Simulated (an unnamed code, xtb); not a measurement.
Breaking the Al1–H2 bond in AlH5O (SMILES O.[AlH3]) (multiplicity 1 held, fragments rigid). Energies count from the point at 1.590 Å.
Geometry at that point (charge 0, multiplicity 1):
```tsv
atom	x (Å)	y (Å)	z (Å)
Al	-0.6979	0.3557	-0.1088
H	-0.9357	0.8594	1.3803
H	-0.1970	1.4363	-1.1709
H	-1.5082	-0.8913	-0.6710
O	1.0645	-0.6119	0.2251
H	1.7612	-0.0706	0.6184
H	1.4368	-1.0625	-0.5438
```

R- and RO- levels are restricted; in cc, def2 and unpolarised 6-31G sets they are followed outwards from rest. Unrestricted levels (U-) break spin symmetry where that is lower. Levels need not reach the same state.

Cores are frozen in the correlated methods.

Run with the unnamed code (Gaussian orbitals); xtb for the GFN methods. Each number belongs to the level named beside it. The GFN methods have no spin term and hold the electronic entropy of 300 K.

One of these levels gives 510.3 kJ/mol for the energy at R = 5.087 Å. Which one is it?
A. R-HF/cc-pV(D+d)Z
B. R-MP2/cc-pV(D+d)Z
C. GFN2-xTB
D. U-MP2/cc-pV(D+d)Z

B, R-MP2/cc-pV(D+d)Z. The others give 462.4 (GFN2-xTB), 628.3 (R-HF/cc-pV(D+d)Z), 354.5 (U-MP2/cc-pV(D+d)Z)

Doubts at one or more of the structures used: a restricted determinant that unrestricted orbitals would lower (R-HF/cc-pV(D+d)Z, R-MP2/cc-pV(D+d)Z); a spin-contaminated determinant (U-MP2/cc-pV(D+d)Z).

The unnamed code is a program for electronic structure.
